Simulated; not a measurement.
At LXXI, configuration [Ne] 3s2 3p3. All-electron calculation, scalar-relativistic Kohn-Sham, BLYP, spin-polarised, spherical densities, finite nucleus; open shells are filled with parallel spins first (spin-orbit coupling, left out, can overturn this in heavy ions); Fermi nuclear charge, rms radius 5.5391 fm. Program: a radial shooting solver on a logarithmic mesh with Libxc functionals.

Unscreened Slater integrals over Kohn-Sham orbitals (hartree). They are taken over the spin-up orbitals. Empty in this configuration: 3d.

F0(3p,3p): 5.8435
F2(3p,3p): 2.9088
F0(3p,3s): 5.8187
G1(3p,3s): 3.7734
F0(3p,2p): 7.7321
F2(3p,2p): 2.0177
G0(3p,2p): 0.81546
G2(3p,2p): 0.90436
F0(3p,2s): 7.5556
G1(3p,2s): 0.64555
F0(3p,3d): 6.1212
F2(3p,3d): 2.9291
G1(3p,3d): 3.0522
G3(3p,3d): 2.0692
F0(3s,3s): 5.8093
F0(3s,2p): 7.5816
G1(3s,2p): 0.80979
F0(3s,2s): 7.4710
G0(3s,2s): 0.65820
F0(3s,3d): 6.1065
G2(3s,3d): 2.4265
F0(2p,2p): 15.698
F2(2p,2p): 7.4005
F0(2p,2s): 14.786
G1(2p,2s): 8.5461
F0(2p,3d): 8.3217
F2(2p,3d): 2.5983
G1(2p,3d): 2.4887
G3(2p,3d): 1.4356
F0(2s,2s): 14.229
F0(2s,3d): 8.2545
G2(2s,3d): 2.1508
F0(3d,3d): 6.6182
F2(3d,3d): 3.4450
F4(3d,3d): 2.2348

Derived for the open shells (J is the average intra-shell exchange parameter used in DFT+U). 3p: J = F2/5 = 0.5818 hartree.

Cost: the calculation behind this took 0.12 s (wall time) on one thread (processor not recorded).
